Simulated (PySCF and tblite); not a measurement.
Values are calculated unless marked as measured or tabulated.
2 regioisomers of C6H6O2:

| isomer | SMILES |
| --- | --- |
| A | [CH3:1][C:2](=[O:3])[c:4]1[cH:5][cH:6][cH:7][o:8]1 |
| B | [CH3:1][C:2](=[O:3])[c:4]1[cH:5][cH:6][o:7][cH:8]1 |

Protocol: conformer search, at most 6 conformers an isomer, GFN2-xTB geometries, energies B3LYP/pcSseg-1 (IEF-PCM, chloroform) (D3(BJ) added where defined), GIAO shieldings B3LYP/pcSseg-1 (IEF-PCM, chloroform), weights at 298.15 K with GFN2-xTB thermal terms. Programs: PySCF with density fitting and tblite.

(1) What shifts does each isomer give (ppm)?

Shifts are unscaled: against experiment ¹³C can be off by 15 ppm or more and ¹H by 0.8 ppm.

## Answers

(1) 
A: ¹H (against TMS): 7.73 (H7, 1H), 7.67 (H5, 1H), 6.92 (H6, 1H), 2.57 (H1, 3H). ¹³C (against TMS): 193.8 (C2), 162.3 (C4), 154.2 (C7), 126.7 (C5), 121.0 (C6), 30.3 (C1).

B: ¹H (against TMS): 8.21 (H8, 1H), 7.61 (H6, 1H), 7.15 (H5, 1H), 2.61 (H1, 3H). ¹³C (against TMS): 200.4 (C2), 156.0 (C8), 150.6 (C6), 136.0 (C4), 118.3 (C5), 31.6 (C1).

The run behind this (14 atoms in its input) needed 3.3 min of wall time on one thread of Arm Neoverse V1, with a peak memory of 0.87 GiB. The host was shared, so the time is rough.
